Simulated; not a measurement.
C3H10FNO3W (`C[N]=[W]([OH])([F])([O]C)[O]C`), one more setting.

```yaml
crystal:
  periodic: [false, false, false]
  atoms:
    - {symbol: C, position_ang: [1.920804, -1.360897, -1.878000]}
    - {symbol: N, position_ang: [1.136822, -0.459226, -1.122344]}
    - {symbol: W, position_ang: [0.429183, 0.693166, -0.051329]}
    - {symbol: O, position_ang: [1.570681, 1.446841, 1.315719]}
    - {symbol: F, position_ang: [0.876547, 2.327151, -0.935626]}
    - {symbol: O, position_ang: [-1.365071, 1.005011, -0.522831]}
    - {symbol: C, position_ang: [-2.384157, 0.161989, -0.988282]}
    - {symbol: O, position_ang: [-0.072540, -0.513953, 1.318633]}
    - {symbol: C, position_ang: [-0.550621, -0.202476, 2.598727]}
    - {symbol: H, position_ang: [2.838614, -0.878993, -2.229539]}
    - {symbol: H, position_ang: [1.364159, -1.720780, -2.748586]}
    - {symbol: H, position_ang: [2.199326, -2.225168, -1.265705]}
    - {symbol: H, position_ang: [2.005090, 2.268687, 1.072065]}
    - {symbol: H, position_ang: [-2.138384, -0.232201, -1.979070]}
    - {symbol: H, position_ang: [-2.528088, -0.679145, -0.301046]}
    - {symbol: H, position_ang: [-3.312928, 0.733710, -1.053220]}
    - {symbol: H, position_ang: [0.182120, 0.412606, 3.131573]}
    - {symbol: H, position_ang: [-0.715972, -1.129894, 3.152089]}
    - {symbol: H, position_ang: [-1.497486, 0.349173, 2.543172]}
basis:
  gaussian: {orbitals: def2-mTZVP}
total_charge: -1
magnetization: {spin_polarized: true, initial_magnetization: 1}
hamiltonian: {xc: {name: wB97X-V}, pseudopotentials: {relativity: none}}
output: {forces: true}
```

```sh
$ dft run in.yaml --threads 4 --pin off --events-out ev --progress --plain --max-ram 46080MiB --backend cpu
```

Shortened log:

```
Functional definition: wB97X-V
2094 factors; their error is unknown
616 factors; integrals over basis functions are off by at most 9.4e-6 eV
mean field evaluation 1: about -15439.6498 eV, gradient 5.6e1 eV
mean field evaluation 2: about -15424.5006 eV, gradient 9.0e1 eV
mean field evaluation 4: about -15451.1685 eV, gradient 6.0e0 eV
mean field evaluation 8: about -15451.3997 eV, gradient 3.9e-1 eV
mean field evaluation 16: about -15451.3530 eV, gradient 1.3e-2 eV
mean field -15451.35300139 eV, -567.8267494980 hartree, gradient 6.4e-5 eV, S^2 0.753630; 2 other end points of the search recorded, 0 dependent functions left out
reference -15451.35299843 eV, -567.8267493892 hartree; 42, 41 occupied and 191, 192 virtual orbitals, 2094 factors
Total energy: -15451.35299843 eV, -567.8267493892 hartree
Atom 0 at     1.920804    -1.360897    -1.878000 Å, force    -0.112829     0.152668     0.195919 eV/Å
Atom 1 at     1.136822    -0.459226    -1.122344 Å, force     0.483896    -0.859537    -1.016992 eV/Å
Atom 2 at     0.429183     0.693166    -0.051329 Å, force     2.454101    -0.643583    -1.233659 eV/Å
Atom 3 at     1.570681     1.446841     1.315719 Å, force     0.791470     0.405461     1.679077 eV/Å
Atom 4 at     0.876547     2.327151    -0.935626 Å, force     0.218318     2.408915    -1.086377 eV/Å
Atom 5 at    -1.365071     1.005011    -0.522831 Å, force    -2.956800     0.824771    -0.989478 eV/Å
Atom 6 at    -2.384157     0.161989    -0.988282 Å, force     0.624047     0.276047     0.674087 eV/Å
Atom 7 at    -0.072540    -0.513953     1.318633 Å, force    -1.554628    -2.030405     2.852659 eV/Å
Atom 8 at    -0.550621    -0.202476     2.598727 Å, force     0.480996    -0.079309    -0.806954 eV/Å
Atom 9 at     2.838614    -0.878993    -2.229539 Å, force     0.186483    -0.040419    -0.133837 eV/Å
Atom 10 at     1.364159    -1.720780    -2.748586 Å, force     0.024788    -0.144571    -0.192546 eV/Å
Atom 11 at     2.199326    -2.225168    -1.265705 Å, force     0.114943    -0.204725    -0.022036 eV/Å
Atom 12 at     2.005090     2.268687     1.072065 Å, force    -0.024667     0.188088    -0.304984 eV/Å
Atom 13 at    -2.138384    -0.232201    -1.979070 Å, force    -0.001820    -0.100946    -0.181484 eV/Å
Atom 14 at    -2.528088    -0.679145    -0.301046 Å, force    -0.128626    -0.242372     0.017514 eV/Å
Atom 15 at    -3.312928     0.733710    -1.053220 Å, force    -0.267106     0.026614    -0.059041 eV/Å
Atom 16 at     0.182120     0.412606     3.131573 Å, force     0.008300     0.107435     0.243257 eV/Å
Atom 17 at    -0.715972    -1.129894     3.152089 Å, force    -0.096507    -0.152091     0.237702 eV/Å
Atom 18 at    -1.497486     0.349173     2.543172 Å, force    -0.244359     0.107958     0.127171 eV/Å
Dipole moment:    -0.119344    -0.288262    -0.068914 e Å
```

Hardware: 4 threads of an AMD EPYC 7R13 on a shared host. Wall time 40 s, peak host memory 2 GiB.
